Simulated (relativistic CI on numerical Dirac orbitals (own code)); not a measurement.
What each ingredient does to the levels of Bk²⁰⁺

Base calculation: Dirac-Coulomb-Breit CI, KLI orbitals optimised for each configuration, model QED, unscaled Slater integrals.

CI space (outside the closed core [Kr] 4d10 4f14): 5s2 5p6 5d9, 5s2 5p6 5d8 5f, 5s2 5p5 5d10, 5s2 5p6 5d8 6s, 5s2 5p6 5d8 5g, 5s 5p6 5d10, 5s2 5p6 5d8 6p, 5s2 5p5 5d9 5f, 5s2 5p6 5d7 5f 6s, 5s2 5p6 5d7 6s 6p, 5s2 5p6 5d8 6d, 5s2 5p5 5d9 5g, 5s 5p6 5d9 5f, 5s2 5p5 5d9 6s, 5s2 5p6 5d7 6s2, 5s2 5p6 5d6 5f 6s2, 5s2 5p6 5d6 5g 6s2, 5s2 5p6 5d6 6s2 6p. Double excitations out of closed p, d and f shells are left out; levels of such configurations are missing from the list, as are those of other unlisted configurations, and high levels can miss mixing partners.

Variants: (1) P86 correlation estimate; (2) configuration mixing switched off. Shifts of the energy above 5s2 5p6 5d9 2D_5/2, in cm⁻¹, for the lowest level and the first level of each name with at least 55 % of one term (blank where a level changes its place among those of its configuration and J or its character, or is not in the variant):

```
                  Level     Base   Δ(1)    Δ(2)
     5s2 5p6 5d9 2D_5/2        0      0       0
     5s2 5p6 5d9 2D_3/2   110368     -2   -1196
  5s2 5p6 5d8 6s 4F_9/2   950310  +8353   -9706
  5s2 5p6 5d8 6s 2F_7/2   963909  +8353   -9335
   5s2 5p5 5d10 2P°_3/2  1014596  +1261  +86987
  5s2 5p6 5d8 6s 4F_7/2  1059848  +8353   -9621
  5s2 5p6 5d8 6s 4F_5/2  1061366  +8353   -9549
5s2 5p6 5d8 5f 4I°_15/2  1076214  +2159   -7198
  5s2 5p6 5d8 6s 4P_3/2  1078254  +8355   -9343
5s2 5p6 5d8 5f 4H°_13/2  1085851  +2158   -7653
  5s2 5p6 5d8 6s 2P_3/2  1089868  +8355   -9104
  5s2 5p6 5d8 6s 2G_9/2  1091662  +8354   -9320
  5s2 5p6 5d8 6s 2G_7/2  1094381  +8354   -9141
  5s2 5p6 5d8 6s 2P_1/2  1095808  +8355   -8963
```

At this charge energies of transitions that change n are usually good to better than 1 %, and those within a shell (Δn = 0) to a few per cent.

Ionisation energy from the two ground configurations alone: base 526.2 eV; P86 correlation estimate 528.157 eV. The NIST ASD value (theoretical) is 526 eV.

LS names give the leading component of a level, which can be under half, so a name can repeat, a term be missing and a line seem to break the LS rules.

Timing: 3 timed runs behind this took 1.6 to 1.7 s of wall time each, on one thread of Intel Xeon 6975P-C (Granite Rapids). The hosts were shared with other jobs, which can slow a run.
